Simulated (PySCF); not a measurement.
# Spin–spin coupling constants

Cartesian coordinates in Å; atom numbers follow the order of the lines, from 1:
```xyz
18

Ge    3.6832    0.2803   -0.0541
O     2.2429   -0.6165    0.4577
Ga    0.4944   -0.3578    0.2291
C    -0.5373    1.0455   -0.7172
C    -1.9261    0.3881   -0.7093
C    -2.1797   -0.4008    0.5922
C    -1.0505   -1.4012    0.8829
H     4.6612    0.3051    1.1343
H     3.2918    1.7207   -0.4560
H     4.3169   -0.4454   -1.2576
H    -0.5320    1.9716   -0.1150
H    -0.1887    1.3168   -1.7240
H    -2.7315    1.1273   -0.8582
H    -1.9982   -0.3148   -1.5594
H    -2.2487    0.3204    1.4272
H    -3.1632   -0.8976    0.5389
H    -1.0055   -1.7203    1.9337
H    -1.1603   -2.3149    0.2722
```

Method: B3LYP/pcJ-1 (pcSseg-1 on Ga, pcSseg-1 on Ge) (without the spin–dipole term)//PBE0-D3(BJ)/def2-SVP, PySCF 2.14.0 with density-fitted response routines; isolated molecule, single conformer, non-relativistic. Couplings are averaged over pairs made equivalent by symmetry, fast rotation or ring inversion, so a value needn't be that of the named pair in this geometry, while other rotamers aren't included; one pair stands for each set, and the list holds those of at least 0.8 Hz over up to four bonds, among pairs with at least one C or H atom (others weren't computed).

Isotopes: 13C, 1H, 17O. Couplings to quadrupolar nuclei such as 17O and 33S are rarely resolved in practice.

| pair | bonds | J (Hz) |
| --- | --- | --- |
| C4, C5 | 1 | ? |
| C4, H11 | 1 | ? |
| C5, C6 | 1 | ? |
| C5, H13 | 1 | 133.6 |
| O2, C4 | 2 | -2.3 |
| O2, H8 | 2 | ? |
| C4, C7 | 2 | 15.8 |
| C4, H13 | 2 | -2.4 |
| C5, H11 | 2 | -2.1 |
| C5, H15 | 2 | -2.7 |
| H8, H9 | 2 | 24.4 |
| H11, H12 | 2 | -15.7 |
| H13, H14 | 2 | -14.4 |
| O2, C5 | 3 | -1.5 |
| C4, H15 | 3 | 5.0 |
| C5, H17 | 3 | ? |
| H11, H13 | 3 | ? |
| H11, H14 | 3 | 8.7 |
| H13, H15 | 3 | 5.3 |
| H13, H16 | 3 | 9.2 |
| O2, H13 | 4 | -0.9 |
| H11, H18 | 4 | ? |

Q: Estimate the withheld couplings, with signs.

A: 
- 1J(C4,C5) = 35.1 Hz (bond length 1.537 Å)
- 1J(C4,H11) = 138.4 Hz (mean over equivalent pairs that range from 131.6 to 145.2 Hz in this conformer)
- 1J(C5,C6) = 34.9 Hz (bond length 1.543 Å)
- 2J(O2,H8) = -7.6 Hz (mean over equivalent pairs that range from -13.0 to -1.2 Hz in this conformer)
- 3J(C5,H17) = 6.0 Hz (mean over equivalent pairs that range from 0.4 to 11.5 Hz in this conformer)
- 3J(H11,H13) = 9.0 Hz (mean over equivalent pairs that range from 8.0 to 10.0 Hz in this conformer)
- 4J(H11,H18) = -0.9 Hz

Relativistic effects of the heavier atoms present are left out.

The PySCF run behind this (18 atoms in its input) took 3.4 min of wall time on one thread of Arm Neoverse V1, with a peak memory of 1.7 GiB. The host was shared, so the time is rough.
